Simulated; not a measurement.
Reactions of CH$_{9}$GeNSi, SMILES `C[N]([SiH3])[GeH3]`.

Isolated molecules relaxed with PBE0-D4/def2-TZVP; ΔE leaves out vibrations. CCSD(T)/CBS is the MP2 limit (def2-TZVPP, def2-QZVPP) plus CCSD(T) − MP2 in def2-TZVPP, frozen cores. This one scheme is used for every species, atoms too. Functionals use def2-TZVPP. No spin–orbit coupling; open shells (•) take unrestricted orbitals. Spin–orbit coupling would lower the free atoms: a little for C, Si; clearly for Ge. def2 core potentials past Kr. Bonds to Ge, Sn are less sure, by a few kJ/mol each and by 10 to 20 or more in all where they break to atoms, as the def2 sets lack core-valence functions. Scalar relativity is left out up to krypton. One conformer a species, not always the lowest.

```csv
reaction,HF/CBS(def2) (kJ/mol),ωB97M-V (kJ/mol)
`C[N]([SiH3])[GeH3]` + `CBS` → `CB[S][GeH3]` + `CN[SiH3]`,-36,-34
`C[N]([SiH3])[GeH3]` + `C=N` → `C=[N][GeH3]` + `CN[SiH3]`,3,10
`C[N]([SiH3])[GeH3]` + `BB` → `BB[SiH3]` + `C[NH][GeH3]`,71,59
`C[N]([SiH3])[GeH3]` + `[SH][SnH3]` → `C[S][SnH3]` + `[SiH3][NH][GeH3]`,-25,-22
`C[N]([SiH3])[GeH3]` + `CC(C)S` → `CC(C)S[SiH3]` + `C[NH][GeH3]`,7,1
`C[N]([SiH3])[GeH3]` + `OB[SiH3]` → `[SiH3]BO[SiH3]` + `C[NH][GeH3]`,-45,-25
`C[N]([SiH3])[GeH3]` + `[OH][Al]([SH])[SH]` → `[SiH3][O][Al]([SH])[SH]` + `C[NH][GeH3]`,-78,-54
`C[N]([SiH3])[GeH3]` → `C[N][GeH3]`• + `[SiH3]`•,314,435
`C[N]([SiH3])[GeH3]` → C• + Ge• + 9 H• + N• + Si•,3033,4133
`C[N]([SiH3])[GeH3]` + `OC([SiH3])S` → `[SiH3]OC([SiH3])S` + `C[NH][GeH3]`,-54,-46
```

Question: Give the CCSD(T)/CBS values in the same order. (Estimate.)

Answer: The calculation gave: -31, 13, 59, -24, 0, -25, -54, 441, 4145, -45 kJ/mol.

Largest T1 diagnostic: 0.015, for `[SiH3]`•.

Wall-clock times of runs on species here (4 to 15 atoms): PBE0-D4/def2-TZVPP single point (22 runs), 0.6 to 20 s each on 2 to 4 threads, plus one NVIDIA H100 GPU for one of the runs; PBE0-D4/def2-TZVP vibrational analysis (19 runs), 11 s to 9.5 min each on 2 to 4 threads. They ran on various AMD EPYC, Arm Neoverse and Intel Xeon processors (where recorded). Some hosts and some GPUs were shared with other jobs. The program was a development build.
